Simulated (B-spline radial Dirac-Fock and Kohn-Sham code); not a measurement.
Dipole and non-dipole photoemission parameters of Th 3d5/2

System: neutral thorium, configuration [Rn] 6d2 7s2; threshold 3332.0 eV (tabulated edge). Method: Dirac-Hartree-Slater photoionisation with a Latter tail; cross sections with all multipoles, angular parameters from the dipole term and its interference with E2. Computed with a B-spline atomic structure program.

For linearly polarised light dσ/dΩ = σ/(4π) [1 + β P₂(cos θ) + (δ + γ cos²θ) sin θ cos φ], with θ from the polarisation vector and φ the angle between the beam and the projection of the electron momentum on the plane normal to the polarisation.

```
hν (eV)  σ (kb)      β       γ      δ
   4380     150  0.996  -0.282  0.005
   5190    92.7  1.149  -0.085  0.046
   5220    91.1  1.153  -0.077  0.047
 5414.7    81.9  1.173  -0.022  0.054
   6340    51.3  1.226   0.236  0.081
 8047.8    24.6  1.241   0.658  0.117
  10500       ?      ?       ?      ?
  10800    9.55  1.198   1.188  0.166
```

**Question.** Give the values at 10500 eV.

**Answer.** σ = 10.5 kb, β = 1.204, γ = 1.137, δ = 0.161.
